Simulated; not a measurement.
The mean radii <r> (bohr) of the occupied orbitals of an atom or ion are listed with their occupations. Calculated with a radial shooting solver on a logarithmic mesh with Libxc functionals: non-relativistic Kohn-Sham, BLYP, spin-polarised, spherical densities, point nucleus.

orbital  occ.      <r>
1s up       1  0.01373
1s down     1  0.01373
2s up       1  0.05709
2s down     1  0.05709
2p up       3  0.04804
2p down     3  0.04804
3s up       1   0.1402
3s down     1   0.1402
3p up       3   0.1324
3p down     3   0.1324
3d up       5   0.1139
3d down     5   0.1139
4s up       1   0.2902
4s down     1   0.2902
4p up       3   0.2871
4p down     3   0.2871
4d up       5   0.2784
4d down     5   0.2784
4f up       7   0.2570
4f down     7   0.2570
5s up       1   0.5700
5s down     1   0.5700
5p up       3   0.5842
5p down     3   0.5842
5d up       5   0.6190
5d down     5   0.6189
5f up       7   0.7186
5f down     7   0.7180
6s up       1    1.218
6s down     1    1.216
6p up       3    1.333
6p down     3    1.331
6d up       5    1.858
6d down     4    1.856
7s up       1    3.687

Name the element and its charge. Open shells, if any, are filled with parallel spins first.

Answer. Z = 110, darmstadtium, charge 0: Ds in [Rn] 5f14 6d9 7s1. The 1s radius gives Z: for a bare nucleus <r> = 1.5/Z, 0.01364 bohr for Z = 110, and screening makes it slightly larger (0.01373 here). The occupations add up to 110, and the charge is Z minus that.

The calculation behind this took 0.62 s of wall time on one thread (processor not recorded).
